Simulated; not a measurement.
All-electron atom: Rg in [Rn] 5f14 6d9 7s2 (a chosen configuration; the ground configuration is not known). All-electron calculation, scalar-relativistic Kohn-Sham, PBE, spin-polarised, spherical densities, finite nucleus; open shells are filled with parallel spins first (spin-orbit coupling, left out, can overturn this in heavy ions); Fermi nuclear charge, rms radius 6.05 fm (estimated from 0.836 A^(1/3) + 0.57 fm). Program: a radial shooting solver on a logarithmic mesh with Libxc functionals.

Radial electron density D(r) = 4 pi r^2 rho(r):

r (bohr)  D(r) (e/bohr)    spin D(r)
0.002498          135.7    -5.69e-07
0.002932          148.4  -0.00000472
0.003413          159.0   -0.0000111
0.004005          167.7   -0.0000214
0.004662          173.0   -0.0000361
0.005471          174.7   -0.0000582
0.00637           172.4   -0.0000871
0.007475          166.5    -0.000126
0.008702          158.7    -0.000168
0.01021           150.8    -0.000208
0.01189           146.3    -0.000216
0.01395           148.2    -0.000138
0.01624           158.2     0.000118
0.01906           177.2     0.000768
0.02219           199.7      0.00203
0.02604           221.1      0.00446
0.03031           231.7      0.00830
0.03557           227.5       0.0144
0.04141           210.9       0.0222
0.0486            191.0       0.0315
0.05657           183.3       0.0392
0.06639           194.7       0.0419
0.07729           216.8       0.0359
0.0907            231.0       0.0203
0.1056            219.5      0.00309
0.1239            186.5     -0.00357
0.1442            160.3       0.0120
0.1693            159.4       0.0464
0.1971            174.9       0.0705
0.2313            176.3       0.0583
0.2692            147.3       0.0185
0.3159            103.1     0.000245
0.3678            76.31       0.0467
0.4316            71.90        0.130
0.5025            74.23        0.153
0.5897            67.72       0.0771
0.6865            53.62     -0.00976
0.8056            38.86       0.0235
0.9378            28.93        0.218
1.101             21.83        0.501
1.281             16.57        0.699
1.503             11.96        0.743
1.75              8.489        0.639
2.054             5.703        0.454
2.391             3.710        0.278
2.806             2.164        0.138
3.267             1.160       0.0585
3.834            0.5232       0.0181
4.463            0.2112      0.00383
5.237           0.06752   -0.0000603
6.097           0.01848    -0.000391
7.155          0.003633    -0.000163
8.329         0.0005830   -0.0000409

D(r) has 5 maxima, at r = 0.00538, 0.0315, 0.0914, 0.215, 0.498 bohr, and minima at 0.0125, 0.0561, 0.156, 0.411 bohr, inside which lie 1.78, 10.53, 30.22, 62.73 electrons.

Time and hardware: the calculation behind this took 0.4 s of wall time on one thread (processor not recorded).
